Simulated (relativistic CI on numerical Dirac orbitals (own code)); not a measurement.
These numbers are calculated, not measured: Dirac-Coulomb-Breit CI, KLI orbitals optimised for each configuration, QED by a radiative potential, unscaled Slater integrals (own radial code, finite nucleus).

The strongest absorption lines from the ground level of an ion, among the configurations computed and to levels below about 18900 eV (vacuum wavelength in Å, gf): 0.7282 (0.44), 0.8052 (0.67), 0.8058 (1.2), 0.8062 (2), 0.8361 (0.6), 0.9652 (2.2), 0.9811 (0.27), 3.8162 (0.7).

(1) Which ion is it?
A. Au LXXIII
B. At LXXIX
C. Ta LXVII
D. At LXXXI

## Answers

(1) B. At LXXIX has 7 electrons and the ground level 2s²2p³ ²P°3/2; the strongest line goes to 2s²2p²3d ²D5/2. The pattern of lines fixes the number of electrons, and along that sequence the line energies rise steadily with the charge (about as its square where n changes within one kind of shell, about linearly where n is kept but much faster in heavy ions where fine structure, which grows about as Z⁴, sets the gap, and irregularly where shells cross), which fixes Z. Configurations outside the model, such as inner-shell arrays, can give stronger lines. At this charge energies of transitions that change n are usually good to better than 1 %, and those within a shell (Δn = 0) to a few per cent.

LS names give the leading component of a level, which can be under half, so a name can repeat, a term be missing and a line seem to break the LS rules.

The run behind this took 1 s of wall time on one thread (processor not recorded).
